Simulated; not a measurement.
Neutral lutetium, configuration [Xe] 4f14 5d1 6s2. Calculated with a radial shooting solver on a logarithmic mesh with Libxc functionals: scalar-relativistic Kohn-Sham, exchange-only PBE, spin-polarised, spherical densities, point nucleus; open shells are filled with parallel spins first (spin-orbit coupling, left out, can overturn this in heavy ions).

Local quantities along the radius. ELF = 1/(1 + alpha^2) is the electron localisation function; alpha = (tau - tau_W)/tau_unif compares the Pauli kinetic energy density with that of the uniform gas (summed over spins); r v_xc is r times the local exchange-correlation potential of spin up (hartree bohr); s = |grad rho|/(2 (3 pi^2)^(1/3) rho^(4/3)) is the reduced gradient. tau is taken from the large components.

| r (bohr) | ELF | alpha | r v_xc | s |
|---|---|---|---|---|
| 0.001609 | 0.999 | 0.02602 | -0.1605 | 0.7055 |
| 0.002233 | 0.999 | 0.02962 | -0.1931 | 0.6334 |
| 0.0031 | 0.999 | 0.03587 | -0.2356 | 0.5905 |
| 0.004304 | 0.998 | 0.04711 | -0.2876 | 0.5732 |
| 0.005975 | 0.995 | 0.06873 | -0.3474 | 0.5804 |
| 0.008294 | 0.987 | 0.1148 | -0.4102 | 0.6128 |
| 0.01151 | 0.952 | 0.2257 | -0.4673 | 0.6688 |
| 0.01598 | 0.790 | 0.5153 | -0.5089 | 0.7230 |
| 0.02219 | 0.441 | 1.125 | -0.5342 | 0.6676 |
| 0.0308 | 0.343 | 1.384 | -0.5817 | 0.4122 |
| 0.04276 | 0.592 | 0.8309 | -0.7325 | 0.2803 |
| 0.05936 | 0.743 | 0.5881 | -0.8675 | 0.3790 |
| 0.0824 | 0.531 | 0.9393 | -0.8954 | 0.4884 |
| 0.1144 | 0.357 | 1.342 | -0.9277 | 0.2908 |
| 0.1588 | 0.671 | 0.7002 | -1.156 | 0.2546 |
| 0.2204 | 0.630 | 0.7659 | -1.174 | 0.5007 |
| 0.306 | 0.255 | 1.710 | -1.035 | 0.3362 |
| 0.4248 | 0.652 | 0.7309 | -1.338 | 0.2058 |
| 0.5897 | 0.643 | 0.7454 | -1.344 | 0.4649 |
| 0.8186 | 0.359 | 1.337 | -1.133 | 0.5751 |
| 1.136 | 0.480 | 1.040 | -1.077 | 0.5391 |
| 1.577 | 0.510 | 0.9801 | -0.9479 | 0.8387 |
| 2.19 | 0.187 | 2.088 | -0.7513 | 1.133 |
| 3.04 | 0.255 | 1.710 | -0.6799 | 0.9072 |
| 4.22 | 0.604 | 0.8093 | -0.6051 | 1.273 |
| 5.858 | 0.356 | 1.346 | -0.4802 | 2.377 |
| 8.132 | 0.028 | 5.864 | -0.4042 | 5.214 |
| 11.29 | 0.001 | 40.53 | -0.2496 | 13.78 |

On this mesh the ELF has minima near r = 0.026, 0.11, 0.31, 0.82, 2.6 bohr, which separate the shells, and maxima near 0.059 (0.74), 0.19 (0.73), 0.50 (0.71), 1.3 (0.56), 4.2 (0.60).

Self-consistent cycle (total energy in hartree, residual of the potential): 1: -14552.58440, 7e+00; 2: -14558.33655, 3e+00; 3: -14559.14010, 1e+00; 4: -14559.06053, 8e-01; 5: -14559.13900, 4e-01; 6: -14559.15905, 3e-01; 7: -14559.17208, 1e-01; 8: -14559.17439, 3e-03; 9: -14559.17440, 3e-03; 10: -14559.17440, 7e-04; 11: -14559.17440, 2e-04; 12: -14559.17440, 2e-06; 13: -14559.17440, 4e-07; 14: -14559.17440, 7e-07; 15: -14559.17440, 4e-08; 16: -14559.17440, 2e-08; 17: -14559.17440, 3e-09.

Timing: the calculation behind this took 0.4 s on one thread of Intel Xeon Platinum 8375C. The host was shared with other jobs, which can slow a run.
